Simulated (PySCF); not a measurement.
Predicted microwave data (PBE0/pcSseg-1 in PySCF (dipole) on a GFN2-xTB geometry, gas phase) for one isomer of C5H7F3P2:

```
Rotational constants : A = 944.6, B = 770.6, C = 483.5 MHz
Dipole components    : |μa| = 1.84 D, |μb| = 1.99 D, |μc| = 0.19 D
Inertial defect      : -145.65 u·Å²
κ                    : 0.25
```

Question: Which candidate fits, each taken in the one conformer that was computed?
A. `[CH3:1][C:2]#[C:3][P:4]([CH2:5][PH2:6])[C:7]([F:8])([F:9])[F:10]` with C3–P4–C5–P6 -80°, P4–C5–P6–H 46° and -46°
B. `[CH:1]#[C:2][P:3]([CH2:4][PH2:5])[CH2:6][C:7]([F:8])([F:9])[F:10]` with C2–P3–C4–P5 -75°, P3–C4–P5–H 48° and -44°, C2–P3–C6–C7 179°

Answer: A. It is CC#CP(CP)C(F)(F)F, an asymmetric top, point group C1. The candidates at the same level (rigid rotor, commonest isotopes):

```json
{"SMILES": "C#CP(CP)CC(F)(F)F", "A (MHz)": "1502", "B (MHz)": "553.1", "C (MHz)": "452.5", "μa (D)": "1.19", "μb (D)": "1.94", "μc (D)": "1.13", "Δ (u·Å²)": "-133.34", "point group": "C1", "rotor": "asymmetric top"}
{"SMILES": "CC#CP(CP)C(F)(F)F", "A (MHz)": "944.6", "B (MHz)": "770.6", "C (MHz)": "483.5", "μa (D)": "1.84", "μb (D)": "1.99", "μc (D)": "0.19", "Δ (u·Å²)": "-145.65", "point group": "C1", "rotor": "asymmetric top"}
```

`C#CP(CP)CC(F)(F)F` has A 59 % too high. No structure here is proved a minimum.

Time and hardware: of two timed runs behind this (PBE0/pcSseg-1 NMR shielding; inputs of 17 atoms), the shorter took 35 s of wall time and the longer 42 s, on one thread of Arm Neoverse V1 or Arm Neoverse V2. The hosts were shared with other jobs, which can slow a run.
